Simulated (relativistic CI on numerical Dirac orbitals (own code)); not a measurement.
Radial Dirac CI calculation of At.

Command:

```sh
python run_levels.py task.json out
```

Input:

```
atom At  Z=85  charge=0  electrons=85
nucleus A=210  rms_radius_fm=5.5391
hamiltonian dirac-coulomb  breit=on  qed=on  c_scale=1
orbitals kli  potential=per-configuration
slater_scale 1
correlation none
mixing on
grid step=0.15 r_max=259.4
scf mixing=0.4 start=green max_iterations=99 tolerance=2e-08 node_fill=0.05
configurations
  [Xe] 4f14 5d10 6s2 6p5
end
```

Output:

```
SCF 1: [Xe] 4f14 5d10 6s2 6p5
 iter      energy (Ha)   residual   last orbital (Ha)
    1    -22892.933085   1.94e+00     -0.46973
    2    -22907.860374   7.13e-01     -0.28228
    3    -22909.148259   3.21e-01     -0.30462
    4    -22909.404325   3.71e-02     -0.34709
    5    -22909.400595   2.20e-02     -0.33348
    6    -22909.406365   1.55e-02     -0.34128
    7    -22909.404986   2.37e-04     -0.33836
    8    -22909.404969   6.56e-05     -0.33836
    9    -22909.404962   5.56e-06     -0.33835
   10    -22909.404961   8.88e-07     -0.33835
   11    -22909.404961   1.26e-08     -0.33835
orbital energies (Ha): 5s -6.8929  5p1/2 -5.1653  5p3/2 -4.0876  5d3/2 -1.6337  5d5/2 -1.4944  6s -0.8201  6p1/2 -0.4436  6p3/2 -0.3383
configuration averages (Ha): Dirac-Coulomb, Breit, QED
  6p5                         -22909.404961   28.160821   19.510480
levels: no., configuration, term, J, E (cm-1), weight
   1 6p5                    2P*  3/2              0.0  1.00
   2 6p5                    2P*  1/2          24241.2  1.00
lowest total energy -22861.770477 Ha
warning: orbitals of one symmetry overlap by 3.2e-04
end: converged
```

Against the reference input this run has: grid step 0.15. The reference run ends at -22862.055464 Ha with Breit and QED terms. The iteration limit was 99 against 150. This setting is bad on purpose; its numbers may not be properties of the ion.

With so few configurations and no correlation, terms lie too far apart (by 10 to 50 % or more near neutrality), their order can be wrong, and levels of other configurations are missing.

Run time about 0.017 s of CPU on one thread of Intel Xeon 6975P-C (shared host).
